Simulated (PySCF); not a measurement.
Members of one family of related compounds. Method used: TDDFT CAM-B3LYP/def2-SVPD, vertical, gas phase, core orbitals frozen in the response (PySCF 2.14.0, density-fitted response routines). Geometries: PBE0-D3(BJ)/def2-SVP; one conformer of each isolated species. Triplets are in the Tamm–Dancoff approximation.

Task: Rank by computed lowest triplet energy, lowest first.
A. trans-Ti(H2O)2F4 (`[OH2]->[Ti](<-[OH2])([F])([F])([F])[F]`)
B. TiF4(en) (`[F][Ti]1([F])([F])([F])<-[NH2]CC[NH2]->1`)
C. cis-Ti(PH3)2F4 (`[F][Ti]([F])([F])([F])(<-[PH3])<-[PH3]`)
D. cis-Ti(NHMe2)2F4 (`C[NH](C)->[Ti]([F])([F])([F])([F])<-[NH](C)C`)

Result: C (4.59 eV), D (5.12 eV), B (5.67 eV), A (6.31 eV).

```json
{"SMILES": "[F][Ti]([F])([F])([F])(<-[PH3])<-[PH3]", "T1 (eV)": "4.59", "S1 (eV)": "4.70", "first f ≥ 0.01 (nm)": "264", "HOMO (eV)": "-9.66", "f (S1)": "0.021", "S1 mainly": "H→L (99%)"}
{"SMILES": "C[NH](C)->[Ti]([F])([F])([F])([F])<-[NH](C)C", "T1 (eV)": "5.12", "S1 (eV)": "5.26", "first f ≥ 0.01 (nm)": "236", "HOMO (eV)": "-9.78", "f (S1)": "0.025", "S1 mainly": "H→L (98%)"}
{"SMILES": "[F][Ti]1([F])([F])([F])<-[NH2]CC[NH2]->1", "T1 (eV)": "5.67", "S1 (eV)": "5.86", "first f ≥ 0.01 (nm)": "212", "HOMO (eV)": "-10.41", "f (S1)": "0.020", "S1 mainly": "H→L (97%)"}
{"SMILES": "[OH2]->[Ti](<-[OH2])([F])([F])([F])[F]", "T1 (eV)": "6.31", "S1 (eV)": "6.47", "first f ≥ 0.01 (nm)": "170", "HOMO (eV)": "-11.97", "f (S1)": "0.000", "S1 mainly": "H→L (97%)"}
```

H and L stand for HOMO and LUMO.

Timing: 4 timed runs behind this (TDDFT CAM-B3LYP/def2-SVPD; inputs of 11 to 25 atoms) took 1.9 to 3.3 min of wall time each, on 1 to 2 threads of various AMD EPYC and Intel Xeon processors. The hosts were shared with other jobs.
